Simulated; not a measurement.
One change: `C[SiH](F)[SiH2]F` becomes `CC[SiH](C)F`.

PBE0-D4/def2-TZVP geometries, multiplicity 1. Each molecule was computed in one conformer, which needn't be the lowest.

```tsv
property	`C[SiH](F)[SiH2]F`
HOMO–LUMO gap (ωB97M-V/def2-TZVPP) / eV	10.97
size of the dipole moment (B3LYP/def2-TZVPP) / D	0.96
HOMO energy (PBE/def2-TZVPP) / eV	-6.86
size of the dipole moment (PBE/def2-TZVPP) / D	1.02
HOMO energy (ωB97M-V/def2-TZVPP) / eV	-10.17
ideal-gas entropy at 298 K and 1 bar (rigid rotor, harmonic PBE0-D4/def2-TZVP) / J/(mol·K)	373
```

What does the change do to each property? (Estimate.)

Computed: 
| property | `CC[SiH](C)F` | shift |
| --- | --- | --- |
| HOMO–LUMO gap (ωB97M-V/def2-TZVPP) / eV | 12.97 | 2.00 |
| size of the dipole moment (B3LYP/def2-TZVPP) / D | 1.80 | 0.84 |
| HOMO energy (PBE/def2-TZVPP) / eV | -6.99 | -0.13 |
| size of the dipole moment (PBE/def2-TZVPP) / D | 1.76 | 0.74 |
| HOMO energy (ωB97M-V/def2-TZVPP) / eV | -10.58 | -0.41 |
| ideal-gas entropy at 298 K and 1 bar (rigid rotor, harmonic PBE0-D4/def2-TZVP) / J/(mol·K) | 357 | -16 |

With PBE0 the HOMO falls by 0.22 eV and the LUMO rises by 1.91 eV, so the gap widens by about 2.13 eV. PBE moves the HOMO by -0.13 eV and ωB97M-V by -0.41 eV. The zero-point energy changes by 119.0 kJ/mol with +9 modes. Dipoles are sizes alone; their direction can turn. Modes under 60 cm⁻¹, often nearly free rotors, make the harmonic entropy too high.

B3LYP here is the variant with VWN-RPA as its local correlation; programs differ in this.

Positive LUMOs are unbound, so they and the gaps depend on the basis.

Wall times of runs on species here (11 to 14 atoms): PBE0-D4/def2-TZVPP single point (2 runs), 1.3 to 2.9 s each; B97M-V/def2-TZVPP single point (2 runs), 3 to 9 s each; wB97M-V/def2-TZVPP single point (2 runs), 4.3 to 12 s each; PBE0-D4/def2-TZVP relaxation (2 runs), 8 to 21 s each; PBE0-D4/def2-TZVP vibrational analysis (2 runs), 81 s to 2.2 min each. They ran on 4 threads of AMD EPYC 9R45 or Arm Neoverse V1. The hosts were shared, so the times are rough. The program was a development build.
